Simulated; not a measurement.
Species: the potassium ion K2+. Configuration: [Ne] 3s1 3p5 4s1 (not the ground configuration). Calculated with a radial shooting solver on a logarithmic mesh with Libxc functionals: Dirac Kohn-Sham, PBEsol, spin-unpolarised, spherical densities, finite nucleus; open shells are shared between the two j in proportion to 2j + 1; Fermi nuclear charge, rms radius 3.4349 fm.

Normalised radial functions P(r) = r R(r) (large component), r in bohr:

r,3p1/2
0.007559,0.0046
0.009843,0.0074
0.01271,0.0119
0.01656,0.0191
0.02156,0.0305
0.02807,0.0481
0.03626,0.0737
0.04722,0.1121
0.06148,0.1657
0.07942,0.2333
0.1034,0.3163
0.1347,0.4016
0.1753,0.4660
0.2265,0.4745
0.2949,0.3874
0.384,0.1752
0.5001,-0.1521
0.646,-0.5151
0.8411,-0.8247
1.095,-0.9492
1.426,-0.8405
1.842,-0.5820
2.399,-0.3006
3.124,-0.1119
4.035,-0.0289
5.254,-0.0042
6.841,-0.0003
8.908,0.0000

3p1/2: eigenvalue -46.365 eV, 1 radial node at r = 0.446 bohr, <r> = 1.30 bohr, 90 % of the charge inside 1.98 bohr.

The calculation behind this took 0.05 s (wall time) on one thread (processor not recorded).
